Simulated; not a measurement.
Results of a calculation; reference values are marked as such.
Es XXV, configuration [Xe] 4f14 5d7 (the NIST ground configuration).

Code: a radial shooting solver on a logarithmic mesh with Libxc functionals. Model: Dirac Kohn-Sham, LB94 model potential, spin-unpolarised, spherical densities, finite nucleus; open shells fill j = l - 1/2 first; Fermi nuclear charge, rms radius 5.85 fm (estimated from 0.836 A^(1/3) + 0.57 fm).

Energy parts (hartree):
| part | energy |
|---|---|
| kinetic | 43309.2290 |
| electron-nucleus | -87301.3013 |
| Hartree | 10758.5073 |
(The LB94 potential has no energy functional, so no total or exchange-correlation energy is given.)

Orbitals (lengths in bohr, moments of r in powers of bohr):
orbital  occ.  eigenvalue (hartree)       <r^4>  <1/r>
1s1/2       2             -5130.696   1.308e-07  140.7
2s1/2       2             -1005.058  0.00001701  36.24
2p1/2       2             -974.5732   9.432e-06  36.35
2p3/2       4             -769.1937  0.00002045  24.87
3s1/2       2             -276.4148   0.0006025  13.06
3p1/2       2             -261.9985   0.0005012  13.01
3p3/2       4             -213.7654   0.0008761  9.962
3d3/2       4             -190.7543   0.0005434  9.868
3d5/2       6             -181.4055   0.0006341  9.305
4s1/2       2             -89.36752     0.01173  5.611
4p1/2       2             -82.64293     0.01164  5.519
4p3/2       4             -69.57244     0.01897  4.471
4d3/2       4             -58.82348     0.01887  4.309
4d5/2       6             -56.47361     0.02144  4.111
4f5/2       6             -42.37467     0.01943  3.888
4f7/2       8             -41.71474     0.02062  3.814
5s1/2       2             -36.38794      0.1691  2.643
5p1/2       2             -33.53552      0.1881  2.551
5p3/2       4             -29.77450      0.2882  2.163
5d3/2       4             -25.40540      0.3662  2.006
5d5/2       3             -24.77474      0.4054  1.936
6s1/2       0             -19.70320       1.546  1.452
6p1/2       0             -18.43193       1.773  1.402
6p3/2       0             -16.95726       2.445  1.254

The highest occupied level is 5d5/2 at -674.15 eV. The electron density at the nucleus is 1.122e+07 e/bohr^3. For comparison, the ionisation energy in NIST's Atomic Spectra Database is 672 eV (theoretical). In exact Kohn-Sham theory the highest level is minus the ionisation energy, but local and semilocal functionals leave it too shallow, through self-interaction and a potential that decays too fast; potentials with the right tail come closer. Summed over all electrons, <r^2> = 10.80 bohr^2, which gives a Langevin (diamagnetic) susceptibility term of -8.56 x 10^-6 cm^3/mol.

Beside tabulated values, note that spin-unpolarised runs miss the spin-polarisation part of the exchange energy of open shells.

Time and hardware: the calculation behind this took 0.22 s of wall time on one thread (processor not recorded).
